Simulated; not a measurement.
Values are calculated unless marked as measured or tabulated.
Task: The fermium ion Fm13+ is in [Hg] 5f6 6p1. Level of theory: scalar-relativistic Kohn-Sham, r2SCAN, spin-polarised, spherical densities, finite nucleus; meta-GGA in the generalised Kohn-Sham scheme; Fermi nuclear charge, rms radius of each element as measured or else 0.836 A^(1/3) + 0.57 fm (a radial shooting solver on a logarithmic mesh with Libxc functionals). Open shells are filled with parallel spins first. One electron is removed from 5f, 6s, 5d, 6p in turn, with full relaxation. Which removal costs least, and what does each cost?

Result: 6p 227.77 eV; 5f 239.40 eV; 6s 270.81 eV; 5d 378.12 eV. The 6p electron leaves first.

Run times: 5 timed runs behind this took 0.19 to 0.21 s of wall time each (median 0.21 s), on one thread (processor not recorded).
